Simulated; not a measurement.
Reaction (formal exchange of groups at a Zn–Si bond): `OB[SiH2][ZnH]` + `BC[SiH3]` → `B[CH]([SiH3])[ZnH]` + `OB[SiH3]`

Isolated molecules relaxed with PBE0-D4/def2-TZVP; ΔE leaves out vibrations. CCSD(T)/CBS adds triple-zeta CCSD(T) − MP2 to the extrapolated MP2 energy (def2 sets, frozen cores). Functionals use def2-TZVPP. B3LYP here is the variant with VWN-RPA as its local correlation; programs differ in this. Scalar relativity is left out up to krypton. One conformer a species, not always the lowest.

(1) Is it downhill or uphill in electronic energy at CCSD(T)/CBS, and by how much? (Best estimate.)

(2) What do these levels give: PBE-D4, ωB97X-V, PBE, B3LYP, CCSD(T)/def2-TZVPP, HF/def2-QZVPP? (An estimate is asked.)

Largest T1 diagnostic among the species: 0.016.

## Answers

(1) The calculation gave: Downhill: ΔE = -4.5 kJ/mol.

(2) The program gave: PBE-D4 9.6, ωB97X-V 0.8, PBE 12.2, B3LYP 8.9, CCSD(T)/def2-TZVPP -7.8, HF/def2-QZVPP 4.2 kJ/mol.

In def2-TZVPP, CCSD(T) changes the Hartree–Fock value by −12.9 kJ/mol (the triples alone add −2.5 kJ/mol) and MP2 changes it by −19.3 kJ/mol. The D4 term adds −4.3 kJ/mol with B3LYP and −2.2 kJ/mol with PBE0; it sums over pairs of atoms, weighted by their polarisabilities, and B3LYP, whose exchange is more repulsive, gets the larger term.

Wall-clock times of runs on species here (8 to 11 atoms): PBE-D4/def2-TZVPP single point (4 runs), 1.8 to 2.7 s each; wB97X-V/def2-TZVPP single point (4 runs), 6.5 to 8.5 s each; PBE0-D4/def2-TZVP relaxation (4 runs), 18 to 39 s each; PBE0-D4/def2-TZVP vibrational analysis (3 runs), 57 s to 1.8 min each. They ran on 2 to 4 threads of Arm Neoverse V1 or Arm Neoverse V2. The hosts were shared, and the program was a development build.
